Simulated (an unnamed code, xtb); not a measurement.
One start, two levels: Ge(Et)4, ligands placed rigidly round Ge3: square planar.

```xyz
29

C     -0.3120     2.9669    -1.1066
C     -0.2890     1.5653    -1.7002
Ge    -0.1825     0.0808    -0.3377
C     -2.0917     0.4272     0.1889
C     -2.2489     0.7391     1.6698
C     -0.0759    -1.4059     1.0270
C      0.8002    -2.5796     0.6143
C      1.7260    -0.2655    -0.8641
C      2.3683    -1.3926    -0.0689
H     -1.1430     3.0792    -0.4146
H      0.6103     3.1718    -0.5667
H     -0.4205     3.7128    -1.8928
H     -1.1900     1.4102    -2.2937
H      0.5561     1.4765    -2.3817
H     -2.6998    -0.4396    -0.0689
H     -2.4659     1.2639    -0.4027
H     -1.9454    -0.1118     2.2759
H     -1.6314     1.5899     1.9510
H     -3.2851     0.9753     1.9094
H      0.3019    -0.9876     1.9603
H     -1.0878    -1.7611     1.2244
H      1.8223    -2.2517     0.4360
H      0.8174    -3.3395     1.3948
H      0.4239    -3.0386    -0.2974
H      1.7571    -0.5016    -1.9285
H      2.2974     0.6532    -0.7278
H      2.3471    -1.1698     0.9958
H      1.8345    -2.3274    -0.2285
H      3.4060    -1.5397    -0.3667
```
Charge 0, spin multiplicity 1. In this start two ethyl groups run into each other (H22 and H28 nearly overlap), so the energy drops include the relief of that clash as well as the change of shape at Ge.

With GFN2-xTB in xtb 6.7.1 the first stationary point (minimum) lies 13.31 eV below the start; the intended bonds are there, in a shape that is tetrahedral; point group C1.

Question: What does PBE0/def2-SVP, restricted (unnamed code) give from the same start?

Answer: The same connectivity: the first stationary point (minimum) lies 13.60 eV below the start; the intended bonds are there, in a shape that is tetrahedral; point group C1.
Bonds (Å): C1–C2 1.525, C1–H10 1.101, C1–H11 1.102, C1–H12 1.103, C2–Ge3 1.975, C2–H13 1.104, C2–H14 1.104, Ge3–C4 1.973, Ge3–C6 1.973, Ge3–C8 1.973, C4–C5 1.525, C4–H15 1.104, C4–H16 1.104, C5–H17 1.102 (the first ones only); angles (°): C2–C1–H10 112.1, C2–C1–H11 111.7, C2–C1–H12 111.8, H10–C1–H11 106.9, H10–C1–H12 107.0, H11–C1–H12 107.0, C1–C2–Ge3 116.1, C1–C2–H13 110.5, C1–C2–H14 109.9, Ge3–C2–H13 107.3, Ge3–C2–H14 107.0, H13–C2–H14 105.6, C2–Ge3–C4 111.4, C2–Ge3–C6 109.6 (the first ones only). PBE0: Another start of this set ends 0.023 eV lower at this level (tetrahedral; that end against this one: another conformation, C–C–Ge–C torsions 57/63° against 41/55/58/60/64°; S4). Bonds are judged by distance (1.2 times the sum of covalent radii, 1.32 for bridging hydrogen, 1.5 where pieces are held stiffly; atoms across a flat four-ring of two O, N, S or halogen bridges, and doubly bridged s-block atoms, are not joined).
